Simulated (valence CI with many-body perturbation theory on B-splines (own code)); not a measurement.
# Hs76+ in brief

Computed by relativistic CI+MBPT: four valence electrons over a frozen Dirac-Fock core [Ar] 3d10, radial functions for each j: 11 s, 11 p, 10 d, 8 f, 5 g, 2 h, with the one-electron correlation potential Σ1, the two-electron term Σ2, the three-electron term Σ3, Breit, model QED; selected CI, second order for the rest, scaled by the run's own slope (own B-spline code, finite nucleus).

The last digits are not significant, and no measured levels were compared; by estimate large intervals hold to a few tenths of a per cent, small ones and those within an open d or f shell to about a per cent. Among the levels kept, up to 580 cm⁻¹ of a level comes from second order outside the variational space, and about a tenth of that is noise between levels of different J, which matters for small intervals.

Levels are named by their leading jj configuration (3d3/2^4 stands for four electrons in 3d with j = 3/2), which in mixed levels can hold well under half, so a name can repeat and another be missing.

Rates and lifetimes use the calculated energies. Strong lines usually hold to 10 to 20 %, long lifetimes can be off by a factor of two.

Task: What is the ground level?

Result: (4s^2 4p1/2^2) J=0, composition 67 % 4s²4p² ³P + 32 % 4s²4p² ¹S.

Task: How well does LS coupling describe the low levels?

Result: Among the lowest 20 levels the leading LS term, summed over configurations, holds 53 % on average. For single configurations the figures are 53 % in LS and 98 % in jj coupling. Terms mix most in the J = 2 level at 11381 × 10³ cm⁻¹, where the leading one holds 26 %.

Task: Name the longest-lived excited levels whose lifetime is computed, and their main decay.

Result: (4s^2 4p1/2 4p3/2) J=2 at 6200.8 × 10³ cm⁻¹ lives 1.83 ns, mostly by E2 to (4s^2 4p1/2^2) J=0; (4s^2 4p1/2 4p3/2) J=1 at 6146.8 × 10³ cm⁻¹ lives 412 ps, mostly by M1 to (4s^2 4p1/2^2) J=0.

Task: What is the ionisation energy?

Result: 6842.3 eV; NIST lists 6840 ± 110 eV (theoretical).

Task: Where does the other parity begin?

Result: At (4s 4p1/2^2 4p3/2) J=2, 7749.6 × 10³ cm⁻¹.

Timing: the calculation behind this took 2.1 min on one thread of Intel Xeon Platinum 8488C (Sapphire Rapids). The host was shared with other jobs.
